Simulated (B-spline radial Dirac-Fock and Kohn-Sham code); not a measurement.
X-ray scattering factor of Cm⁸¹⁺

System: Cm⁸¹⁺ in the configuration [Ne] 3s2 3p3.

Model: Dirac-Fock orbitals of the configuration average with a finite nucleus. Program: an atomic code on a B-spline grid. f₀ is the Fourier transform of the spherical electron density, S the Waller-Hartree incoherent function, and s = sin θ/λ.

| s (Å⁻¹) | f₀ | S |
| --- | --- | --- |
| 0 | 15.000 | 0.000 |
| 0.1 | 14.991 | 0.011 |
| 0.12 | 14.987 | 0.017 |
| 0.13 | 14.985 | 0.019 |
| 0.16 | 14.977 | 0.029 |
| 0.18 | 14.971 | 0.037 |
| 0.21 | 14.960 | 0.051 |
| 0.25 | 14.943 | 0.072 |
| 0.29 | 14.924 | 0.096 |
| 0.33 | 14.901 | 0.124 |
| 0.39 | 14.863 | 0.173 |
| 0.45 | 14.818 | 0.229 |
| 0.52 | 14.757 | 0.304 |
| 0.61 | 14.668 | 0.414 |
| 0.71 | 14.554 | 0.554 |
| 0.82 | 14.410 | 0.728 |
| 0.96 | 14.202 | 0.977 |
| 1.11 | 13.951 | 1.272 |
| 1.3 | 13.596 | 1.678 |
| 1.51 | 13.164 | 2.158 |
| 1.76 | 12.609 | 2.750 |
| 2.04 | 11.955 | 3.415 |
| 2.38 | 11.146 | 4.191 |

f₀ starts at the number of electrons, 15. The sum of ⟨r²⟩ over the electrons is 0.1236 bohr².

Values without a named source are computed, but for edge energies of neutral atoms, which are taken from tables.
